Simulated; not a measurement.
Results of a calculation; reference values are marked as such.
K3.25+, 15.75 electrons, occupied as [Ne] 3s2 3p(up 2.75, down 1) (fractional occupations, a model configuration).

Level of theory: non-relativistic Kohn-Sham, BLYP, spin-polarised, spherical densities, point nucleus (a radial shooting solver on a logarithmic mesh with Libxc functionals).

Energy parts (eV):
part                      energy
total                 -16228.883
kinetic                16214.056
electron-nucleus      -37803.790
Hartree                 6235.134
exchange-correlation    -874.283

Orbitals (lengths in bohr, moments of r in powers of bohr; <r^-3> diverges for s and p1/2; r(max) is where P^2 peaks):
orbital  occ.  eigenvalue (eV)   r(max)  <1/r>      <r^4>  <r^-3>
1s up       1        -3556.075  0.05352  18.54  0.0002048       -
1s down     1        -3555.563  0.05351  18.54  0.0002047       -
2s up       1        -398.0148   0.3199  3.769    0.05761       -
2s down     1        -397.5802   0.3201  3.769    0.05736       -
2p up       3        -327.9823   0.2628  3.697    0.04855   153.0
2p down     3        -327.3531   0.2630  3.696    0.04833   152.8
3s up       1         -77.1233    1.050  1.167      4.201       -
3s down     1         -74.4978    1.051  1.163      4.349       -
3p up    2.75         -59.7720    1.096  1.066      5.918   18.03
3p down     1         -57.2770    1.098  1.058      6.277   17.80

The highest occupied level is 3p down at -57.277 eV. The electron density at the nucleus is 4553 e/bohr^3.

Time and hardware: the calculation behind this took 0.09 s of wall time on one thread of Arm Neoverse V2. The host was shared with other jobs.
